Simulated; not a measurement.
Two structures of CH$_{7}$FOSi, singlet, reached by relaxing down either side of one saddle point (PBE0-D4/def2-TZVP). Energies are electronic, without zero-point energy. Basis: def2-TZVPP and def2-QZVPP; cores frozen in the correlated methods. Extrapolation: Hartree–Fock as exp(−7.88 √X), correlation as X^−2.97. First:

```csv
atom,x (Å),y (Å),z (Å)
Si1,-0.5575,0.4412,-0.7215
C2,0.0206,-1.3017,-0.5062
H3,-0.2492,0.9818,-2.0730
H4,-2.0200,0.5835,-0.4884
O5,0.2704,1.3429,0.4202
H6,0.8659,0.5880,1.7720
F7,1.1558,0.0725,2.5058
H8,-0.1582,-1.6418,0.5163
H9,1.0907,-1.3831,-0.7082
H10,-0.5107,-1.9663,-1.1920
H11,0.0923,2.2832,0.4750
```

Second:

Si1  (-0.973, 1.465, 0.065)
C2  (0.732, -1.940, -0.099)
H3  (-1.523, 0.509, -0.912)
H4  (-1.752, 2.722, 0.171)
O5  (0.567, 1.754, -0.384)
H6  (0.231, -1.703, 0.838)
F7  (-1.031, 0.794, 1.513)
H8  (1.460, -2.734, 0.068)
H9  (1.242, -1.052, -0.472)
H10  (-0.003, -2.273, -0.832)
H11  (1.051, 2.461, 0.044)
(Å)

(1) Which bonds change from the first to the second?

(2) Give the saddle point's structure and its height above each. (To be estimated.)

No T1 diagnostic of these runs exceeds 0.012.

Answers

(1) CH₆OSi ([CH3][SiH2][OH]) + HF → SiH₃OF ([OH][SiH2][F]) + CH₄; bonds formed: Si1–F7, C2–H6; bonds broken: Si1–C2, H6–F7.

(2) By the calculation: 175.6 kJ/mol above the first and 297.3 kJ/mol above the second (CCSD(T) at an estimated basis limit (MP2 extrapolated from triple and quadruple zeta, plus CCSD(T) − MP2 in triple zeta)).
```
11
angstrom
Si -0.4790 0.6849 -0.2873
C 0.2847 -1.2713 -0.1478
H -0.5873 0.4652 -1.7561
H -1.8684 0.7458 0.2107
O 0.5086 1.9886 -0.3038
H 0.2186 -0.4836 0.9004
F 0.0257 0.4640 1.6467
H 0.6142 -1.9670 0.6382
H 1.1000 -1.1830 -0.8632
H -0.5923 -1.7277 -0.6080
H 0.7753 2.2842 0.5702
```

Labels in which every atom is bracketed show which atoms are joined, not bond orders.

For scale, one of the runs: CCSD(T)/def2-TZVPP, 233 basis functions, launched by `dft run in.yaml --threads 4 --pin off --events-out ev --progress --plain --max-ram 9574MiB`. Time: 70 s of wall clock on 4 CPU threads of an Arm Neoverse V2; the host was shared. Peak host memory: 4.2 GiB.
